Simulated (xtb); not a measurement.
xtb input:

```bash
xtb mol.xyz --gfn 1 --opt tight --chrg 0 --uhf 0
```
mol.xyz:
```
8

F      0.02722020    -1.74167924     0.81447315
H     -0.27119513    -0.90320344     0.48307329
C      0.58424244     1.23050143    -0.57894731
O     -0.61895812     0.56120062    -0.17895063
H      1.09338188     0.69139374    -1.38099268
H      1.22890241     1.25398798     0.29629386
H      0.37196408     2.25360901    -0.89522092
H     -1.22182479     0.50671241    -0.92812297
```

Which total energy does the run end on?

-14.63463 Eh (GFN1-xTB).
